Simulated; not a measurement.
Cf V, configuration [Rn] 5f8 (the NIST ground configuration).

Method: Dirac Kohn-Sham, PBE, spin-unpolarised, spherical densities, point nucleus; open shells are shared between the two j in proportion to 2j + 1; computed with a radial shooting solver on a logarithmic mesh with Libxc functionals.

Energy parts (hartree):
total: -33106.0627
kinetic: 42293.9423
electron-nucleus: -86929.0109
Hartree: 12067.1932
exchange-correlation: -538.1874

Orbitals (lengths in bohr, moments of r in powers of bohr; <r^-3> diverges for s and p1/2; r(max) is where P^2 peaks):
| orbital | occ. | eigenvalue (hartree) | <r^2> | <r^-3> | r(max) | <1/r> |
|---|---|---|---|---|---|---|
| 1s1/2 | 2 | -4979.556 | 0.0002170 | - | 0.007182 | 139.0 |
| 2s1/2 | 2 | -954.3284 | 0.003165 | - | 0.04389 | 35.63 |
| 2p1/2 | 2 | -921.6018 | 0.002151 | - | 0.03074 | 35.45 |
| 2p3/2 | 4 | -727.8144 | 0.003310 | 44560 | 0.04050 | 24.53 |
| 3s1/2 | 2 | -246.9377 | 0.02055 | - | 0.1244 | 12.84 |
| 3p1/2 | 2 | -232.1581 | 0.01835 | - | 0.1147 | 12.71 |
| 3p3/2 | 4 | -186.7595 | 0.02440 | 11370 | 0.1340 | 9.808 |
| 3d3/2 | 4 | -164.1523 | 0.01816 | 2036 | 0.1025 | 9.712 |
| 3d5/2 | 6 | -155.3119 | 0.01975 | 1506 | 0.1075 | 9.170 |
| 4s1/2 | 2 | -66.44044 | 0.09404 | - | 0.2760 | 5.502 |
| 4p1/2 | 2 | -59.67761 | 0.09314 | - | 0.2716 | 5.380 |
| 4p3/2 | 4 | -47.46650 | 0.1192 | 3107 | 0.3081 | 4.387 |
| 4d3/2 | 4 | -36.95587 | 0.1167 | 529.6 | 0.2949 | 4.213 |
| 4d5/2 | 6 | -34.76822 | 0.1247 | 380.3 | 0.3050 | 4.022 |
| 4f5/2 | 6 | -20.92362 | 0.1141 | 97.60 | 0.2556 | 3.778 |
| 4f7/2 | 8 | -20.32398 | 0.1179 | 90.53 | 0.2600 | 3.707 |
| 5s1/2 | 2 | -16.46103 | 0.3881 | - | 0.5641 | 2.486 |
| 5p1/2 | 2 | -13.71657 | 0.4157 | - | 0.5770 | 2.370 |
| 5p3/2 | 4 | -10.60639 | 0.5317 | 787.9 | 0.6501 | 1.994 |
| 5d3/2 | 4 | -6.62513 | 0.6464 | 114.8 | 0.6906 | 1.778 |
| 5d5/2 | 6 | -6.16046 | 0.6936 | 81.01 | 0.7135 | 1.703 |
| 5f5/2 | 3.42857 | -1.82259 | 1.363 | 11.61 | 0.8501 | 1.229 |
| 5f7/2 | 4.57143 | -1.75456 | 1.431 | 10.52 | 0.8664 | 1.198 |
| 6s1/2 | 2 | -3.66095 | 1.803 | - | 1.176 | 1.061 |
| 6p1/2 | 2 | -2.81871 | 2.185 | - | 1.268 | 0.9528 |
| 6p3/2 | 4 | -2.27237 | 2.908 | 133.0 | 1.458 | 0.8010 |
| 6d3/2 | 0 | -1.30627 | 5.018 | 12.55 | 1.834 | 0.5996 |
| 6d5/2 | 0 | -1.25608 | 5.392 | 8.769 | 1.906 | 0.5758 |
| 7s1/2 | 0 | -1.22382 | 8.607 | - | 2.624 | 0.4601 |
| 7p1/2 | 0 | -0.99872 | 10.89 | - | 2.953 | 0.4084 |
| 7p3/2 | 0 | -0.88469 | 13.42 | 29.90 | 3.310 | 0.3665 |

The highest occupied level is 5f7/2 at -47.744 eV. The density falls to 0.001 e/bohr^3 at r = 3.24 bohr. Summed over all electrons, <r^2> = 45.39 bohr^2, which gives a Langevin (diamagnetic) susceptibility term of -35.9 x 10^-6 cm^3/mol.

Cost: the run behind this needed 0.24 s (wall time) on one thread (processor not recorded).
